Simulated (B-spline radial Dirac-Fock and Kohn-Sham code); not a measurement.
Core and valence levels of Lr⁶⁶⁺

System: Lr⁶⁶⁺, 1s2 2s2 2p6 3s2 3p6 3d10 4s2 4p6 4d1; nuclear rms radius 5.9465 fm (A = 266).

Level of theory: ΔSCF Dirac-Fock with Breit, self-energy and vacuum polarisation, finite nucleus, configuration average; a radial atomic solver. Correlation and solid-state effects are left out. Energies are counted from the vacuum level.

All terms are in eV, carry their sign (relaxation lowers the binding energy) and add up to the binding energy; ⟨r⟩ is the mean radius of the orbital in the initial state.

```
subshell  −ε (Koopmans)  relaxation    Breit      QED  binding energy  ⟨r⟩ (bohr)
      1s       158334.0      -73.11  -723.09  -385.88        157151.9       0.011
      2s        34458.0      -28.11   -97.67   -69.24         34263.0       0.047
   2p1/2        33487.3      -34.42  -159.56    -9.93         33283.4       0.037
   2p3/2        26638.5      -26.31   -77.21   -10.02         26524.9       0.049
      3s        11977.7       -6.66   -22.28   -16.62         11932.1       0.122
   3p1/2        11544.2       -7.84   -35.78    -2.94         11497.6       0.113
   3p3/2         9851.1       -5.68   -16.86    -3.03          9825.6       0.133
   3d3/2         9204.5       -7.81   -15.52     0.95          9182.1       0.114
   3d5/2         8885.8       -6.99   -10.63     0.21          8868.4       0.120
      4s         5692.9       -0.92    -7.52    -5.53          5678.9       0.245
   4p1/2         5483.2       -1.10   -11.69    -0.95          5469.5       0.240
   4p3/2         4908.8       -0.79    -5.46    -1.05          4901.5       0.268
      4d         4569.8       -0.88    -3.75     0.13          4565.3       0.262
```

For the deepest level, K (1s), the Breit terms make up -0.460 % of the binding energy, QED -0.246 % and orbital relaxation -0.047 %.

Spin-orbit splittings: 2p 6758.5 eV, 3p 1672.1 eV, 3d 313.7 eV, 4p 568.0 eV.

Going to the tabulated ground configuration of the next ion removes an electron from N4,5 (4d), computed at 4565.3 eV. NIST lists 4630 ± 40 eV as the ionisation energy of this species (theoretical), +64.66 eV from the computed value. Where a p, d or f shell is open in either ion the computed value averages over both j values and all terms, while the table refers to the lowest levels; that difference holds spin-orbit splitting (largest in heavy or highly charged ions), term energies where several electrons share open shells, and correlation, and it can reach 10 % or more.
